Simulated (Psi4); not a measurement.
Psi4 was given this input:
```
memory 2 GB

molecule mol {
0 4
C     1.161482    1.074409   -0.013542
C     0.580902   -0.378986    0.119928
O     0.952450   -1.036895    1.184361
C    -0.990238   -0.236304    0.049198
O    -1.467246    0.336971   -1.172644
H     0.900451    1.650040    0.874144
H     2.247062    1.024744   -0.084834
H     0.761019    1.566734   -0.899474
H     0.855507   -0.890544   -0.871394
H    -1.315489    0.378829    0.901202
H    -1.413624   -1.242238    0.177075
H    -2.429437    0.357119   -1.123969
}

set {
  basis 6-31g**
  reference uhf
}

energy('mp2')
print_variables()
```

**Question.** What nuclear repulsion energy does MP2/6-31G** (Psi4 1.11) give?

**Answer.** 182.8830 Eh

**Question.** What is the computed SCF-reference <S^2> (MP2/6-31G**)?

**Answer.** 3.797

**Question.** What total energy does MP2/6-31G** give?

**Answer.** -267.7827 Eh

**Question.** What number of basis functions does MP2/6-31G** give?

**Answer.** 110

**Question.** What is the computed MP2 correlation energy (MP2/6-31G**)?

**Answer.** -0.7945 Eh

The input asks for a quartet, an excited spin state of this alkoxy radical, whose ground state is a doublet. The SCF solution isn't shown to be the lowest quartet either.

**Question.** Roughly what does it cost on one core?

**Answer.** roughly 12 core-seconds.
